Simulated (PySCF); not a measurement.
# Core-level binding energies of `C#C[C@@H]1COC[C@@H](F)[SiH2]1`

C₆H₉FOSi.
Geometry (PBE0-D3(BJ)/def2-SVP, Å), atoms numbered from 1 in this order:
```
atom  x, y, z in Å
C1     3.359   -0.754    0.811
C2     2.225   -0.745    0.381
C3     0.865   -0.687   -0.114
C4     0.656    0.438   -1.154
O5    -0.635    0.437   -1.689
C6    -1.644    0.927   -0.851
C7    -1.972    0.024    0.326
F8    -2.523   -1.160   -0.147
Si9   -0.385   -0.414    1.291
H10    4.363   -0.774    1.190
H11    0.598   -1.640   -0.605
H12    0.898    1.419   -0.694
H13    1.349    0.291   -1.996
H14   -2.542    1.031   -1.482
H15   -1.385    1.934   -0.461
H16   -2.725    0.531    0.957
H17   -0.572   -1.615    2.149
H18    0.044    0.766    2.103
```

The calculation used delta-SCF UKS SCAN, pcX-2 on the ionised atom, pcseg-1 elsewhere, spin-free X2C (PySCF). These are vertical core ionisation energies against the vacuum level, from separate self-consistent calculations with and without the core hole.

List the computed XPS lines with their assignment.

```
atom(s)              bonded to     level  binding energy (eV)  2p1/2 (eV)  above the level's lowest (eV)  count
    Si9            2 C and 2 H     Si 1s              1846.48           –                           0.00      1
     F8                      C      F 1s               692.16           –                           0.00      1
     O5                    2 C      O 1s               538.56           –                           0.00      1
     C6           O, C and 2 H      C 1s               292.46           –                          +2.44      1
     C7         F, C, H and Si      C 1s               292.44           –                          +2.42      1
     C4           O, C and 2 H      C 1s               292.32           –                          +2.30      1
     C3          2 C, H and Si      C 1s               291.01           –                          +0.99      1
     C2  C (triple bond) and C      C 1s               290.69           –                          +0.67      1
     C1  C (triple bond) and H      C 1s               290.02           –                           0.00      1
    Si9            2 C and 2 H  Si 2p3/2               106.74      107.37                           0.00      1
```

The listed C 1s values span 2.44 eV, from C1 (bonded to C (triple bond) and H) to C6 (bonded to O, C and 2 H). The widest gap between neighbouring values is 1.31 eV, between 291.01 and 292.32 eV. Summing the Pauling electronegativity differences to the bonded atoms, each weighted by its formal bond order, gives -0.35 for the lowest site and +0.19 for the highest; the largest sum, +0.43, belongs to C7, 0.02 eV below the top. The smallest sum, -1.00, belongs to C3, 0.99 eV above the lowest. The values 292.44 and 292.46 eV lie too close for their order to be trusted.

Express the binding energy of Si 2p3/2 of Si9 in atomic units and per mole.

106.74 eV = 3.9226 Eh = 10299 kJ/mol.

Which effective nuclear charge Zeff reproduces each element's mean 1s value in the hydrogen-like formula E = 13.606 eV × Zeff²?

C (Z = 6): mean 291.5 eV, Zeff = 4.63, Z − Zeff = 1.37; O (Z = 8): mean 538.6 eV, Zeff = 6.29, Z − Zeff = 1.71; F (Z = 9): mean 692.2 eV, Zeff = 7.13, Z − Zeff = 1.87; Si (Z = 14): mean 1846.5 eV, Zeff = 11.65, Z − Zeff = 2.35. Means run over the listed sites, weighted by atom count.

The unrestricted hole states depart most from a pure doublet (⟨S²⟩ = 0.75; over 0.85 named) for C 1s of C2 (0.86), which makes this value less certain. The 2p values aren't plain energy differences: one relaxed spin-free 2p hole is combined with a matrix within the shell (ground-state 2p orbital-energy differences and spin–orbit coupling). 2p3/2, the mean of its two sublevels, lies a third of the splitting below the shell's mean and 2p1/2 two thirds above it; the statistical areas are 2:1. 2p1/2 minus 2p3/2 (ligand field included): Si 0.62 eV. One conformer (not necessarily the lowest) at the PBE0-D3(BJ)/def2-SVP geometry, without solvent, vibrations or thermal averaging.

Time: 6.0 min of wall time; peak memory 0.69 GiB. Hardware: one thread of an Arm Neoverse N1, no GPU, shared host with 64 logical CPUs at a one-minute load of 59.
